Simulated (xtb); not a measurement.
xtb input (GFN2-xTB):

```bash
xtb mol.xyz --gfn 2 --sp --chrg -1 --uhf 0
```
mol.xyz:
```
5

C      0.03434502    -0.57922268    -0.11175593
N     -1.15449918    -1.10532927     0.07153505
S      0.69612047     0.86592196    -0.00741171
H     -1.30630618    -2.09085571    -0.06953560
H     -1.95619727    -0.55125461     0.35791320
```

Output:

```
           -------------------------------------------------
          |                Calculation Setup                |
           -------------------------------------------------

           -------------------------------------------------
          |                 G F N 2 - x T B                 |
           -------------------------------------------------

        Reference                      10.1021/acs.jctc.8b01176
      * Hamiltonian:
        H0-scaling (s, p, d)           1.850000    2.230000    2.230000
        zeta-weighting                 0.500000
      * Dispersion:
        s8                             2.700000
        a1                             0.520000
        a2                             5.000000
        s9                             5.000000
      * Repulsion:
        kExp                           1.500000    1.000000
        rExp                           1.000000
      * Coulomb:
        alpha                          2.000000
        third order                    shell-resolved
        anisotropic                    true
        a3                             3.000000
        a5                             4.000000
        cn-shift                       1.200000
        cn-exp                         4.000000
        max-rad                        5.000000

          ...................................................
          :                      SETUP                      :
          :.................................................:
          :  # basis functions                  20          :
          :  # atomic orbitals                  19          :
          :  # shells                            9          :
          :  # electrons                        18          :
          :  max. iterations                   250          :
          :  Hamiltonian                  GFN2-xTB          :
          :  restarted?                      false          :
          :  GBSA solvation                  false          :
          :  PC potential                    false          :
          :  electronic temp.          300.0000000     K    :
          :  accuracy                    1.0000000          :
          :  -> integral cutoff          0.2500000E+02      :
          :  -> integral neglect         0.1000000E-07      :
          :  -> SCF convergence          0.1000000E-05 Eh   :
          :  -> wf. convergence          0.1000000E-03 e    :
          :  Broyden damping             0.4000000          :
          :  net charge                         -1          :
          :  unpaired electrons                  0          :
          ...................................................

 iter      E             dE          RMSdq      gap      omega  full diag
   1     -9.3917735 -0.939177E+01  0.784E+00    2.45       0.0  T
   2     -9.5196646 -0.127891E+00  0.407E+00    1.80       1.0  T
   3     -9.5216458 -0.198115E-02  0.231E+00    1.77       1.0  T
   4     -9.5217892 -0.143428E-03  0.437E-01    1.73       1.0  T
   5     -9.5218920 -0.102808E-03  0.209E-01    1.70       1.0  T
   6     -9.5219096 -0.175783E-04  0.113E-01    1.72       1.0  T
   7     -9.5219288 -0.191580E-04  0.425E-02    1.72       1.1  T
   8     -9.5219297 -0.969994E-06  0.104E-02    1.72       4.3  T
   9     -9.5219299 -0.149648E-06  0.621E-03    1.72       7.2  T
  10     -9.5219300 -0.100458E-06  0.135E-03    1.72      33.1  T
  11     -9.5219300 -0.475439E-08  0.125E-04    1.72     357.1  T
  12     -9.5219300 -0.258247E-10  0.731E-05    1.72     611.8  T

   *** convergence criteria satisfied after 12 iterations ***

         #    Occupation            Energy/Eh            Energy/eV
      -------------------------------------------------------------
         1        2.0000           -0.4337425             -11.8027
       ...           ...                  ...                  ...
         3        2.0000           -0.3588443              -9.7647
         4        2.0000           -0.3542942              -9.6408
         5        2.0000           -0.2465750              -6.7096
         6        2.0000           -0.2267372              -6.1698
         7        2.0000           -0.1374628              -3.7406
         8        2.0000           -0.1327945              -3.6135
         9        2.0000           -0.0399197              -1.0863 (HOMO)
        10                          0.0231929               0.6311 (LUMO)
        11                          0.1294191               3.5217
        12                          0.2073490               5.6423
        13                          0.2484628               6.7610
        14                          0.2490073               6.7758
       ...                                ...                  ...
        19                          1.0638526              28.9489
      -------------------------------------------------------------
                  HL-Gap            0.0631126 Eh            1.7174 eV
             Fermi-level           -0.0083634 Eh           -0.2276 eV

 SCC (total)                   0 d,  0 h,  0 min,  0.002 sec
 SCC setup                      ...        0 min,  0.000 sec (  3.290%)
 Dispersion                     ...        0 min,  0.000 sec (  0.932%)
 classical contributions        ...        0 min,  0.000 sec (  0.436%)
 integral evaluation            ...        0 min,  0.000 sec ( 15.020%)
 iterations                     ...        0 min,  0.001 sec ( 56.750%)
 molecular gradient             ...        0 min,  0.000 sec ( 20.289%)
 printout                       ...        0 min,  0.000 sec (  3.029%)

         :::::::::::::::::::::::::::::::::::::::::::::::::::::
         ::                     SUMMARY                     ::
         :::::::::::::::::::::::::::::::::::::::::::::::::::::
         :: total energy              -9.419553118379 Eh    ::
         :: gradient norm              0.134085273603 Eh/a0 ::
         :: HOMO-LUMO gap              1.717381777368 eV    ::
         ::.................................................::
         :: SCC energy                -9.521929993362 Eh    ::
         :: -> isotropic ES            0.151710901792 Eh    ::
         :: -> anisotropic ES          0.001105713442 Eh    ::
         :: -> anisotropic XC          0.003513382869 Eh    ::
         :: -> dispersion             -0.002378310112 Eh    ::
         :: repulsion energy           0.102376874982 Eh    ::
         :: add. restraining           0.000000000000 Eh    ::
         :: total charge              -1.000000000000 e     ::
         :::::::::::::::::::::::::::::::::::::::::::::::::::::

           -------------------------------------------------
          |                Property Printout                |
           -------------------------------------------------

    * Orbital Energies and Occupations

         #    Occupation            Energy/Eh            Energy/eV
      -------------------------------------------------------------
         1        2.0000           -0.4337425             -11.8027
         2        2.0000           -0.4292537             -11.6806
         3        2.0000           -0.3588443              -9.7647
         4        2.0000           -0.3542942              -9.6408
         5        2.0000           -0.2465750              -6.7096
         6        2.0000           -0.2267372              -6.1698
         7        2.0000           -0.1374628              -3.7406
         8        2.0000           -0.1327945              -3.6135
         9        2.0000           -0.0399197              -1.0863 (HOMO)
        10                          0.0231929               0.6311 (LUMO)
        11                          0.1294191               3.5217
        12                          0.2073490               5.6423
Note: The following floating-point exceptions are signalling: IEEE_DENORMAL
normal termination of xtb
        13                          0.2484628               6.7610
        14                          0.2490073               6.7758
        15                          0.3050403               8.3006
        16                          0.3234894               8.8026
        17                          0.4317314              11.7480
        18                          0.6757336              18.3876
        19                          1.0638526              28.9489
      -------------------------------------------------------------
                  HL-Gap            0.0631126 Eh            1.7174 eV
             Fermi-level           -0.0083634 Eh           -0.2276 eV

     #   Z          covCN         q      C6AA      α(0)
     1   6 C        1.886    -0.082    33.358     9.328
     2   7 N        2.661    -0.251    26.531     7.650
     3  16 S        1.007    -0.823   178.269    22.582
     4   1 H        0.860     0.092     1.868     2.141
     5   1 H        0.860     0.063     2.174     2.309

 Mol. C6AA /au·bohr⁶  :        732.631918
 Mol. C8AA /au·bohr⁸  :      25062.481435
 Mol. α(0) /au        :         44.011010

Wiberg/Mayer (AO) data.
largest (>0.10) Wiberg bond orders for each atom

 ---------------------------------------------------------------------------
     #   Z sym  total        # sym  WBO       # sym  WBO       # sym  WBO
 ---------------------------------------------------------------------------
     1   6 C    3.028 --     3 S    1.671     2 N    1.306
     2   7 N    3.317 --     1 C    1.306     4 H    0.970     5 H    0.930
                             3 S    0.111
     3  16 S    1.818 --     1 C    1.671     2 N    0.111
     4   1 H    0.991 --     2 N    0.970
     5   1 H    0.996 --     2 N    0.930
 ---------------------------------------------------------------------------

Topologies differ in total number of bonds
Writing topology from bond orders to xtbtopo.mol

molecular dipole:
                 x           y           z       tot (Debye)
 q only:       -1.003      -1.164       0.026
   full:       -1.736      -1.313       0.170       5.549
molecular quadrupole (traceless):
                xx          xy          yy          xz          yz          zz
 q only:       -0.258      -2.647      -1.302      -0.058       0.111       1.560
  q+dip:        0.578      -2.234      -2.152      -0.171      -0.143       1.574
   full:        0.325      -1.801      -2.503       0.135      -0.437       2.177

           -------------------------------------------------
          | TOTAL ENERGY               -9.419553118379 Eh   |
          | GRADIENT NORM               0.134085273603 Eh/α |
          | HOMO-LUMO GAP               1.717381777368 eV   |
           -------------------------------------------------

------------------------------------------------------------------------
------------------------------------------------------------------------
 total:
 SCF:
```

This state (charge -1, singlet) is run at the relaxed geometry of the species with charge 0 and multiplicity 2.
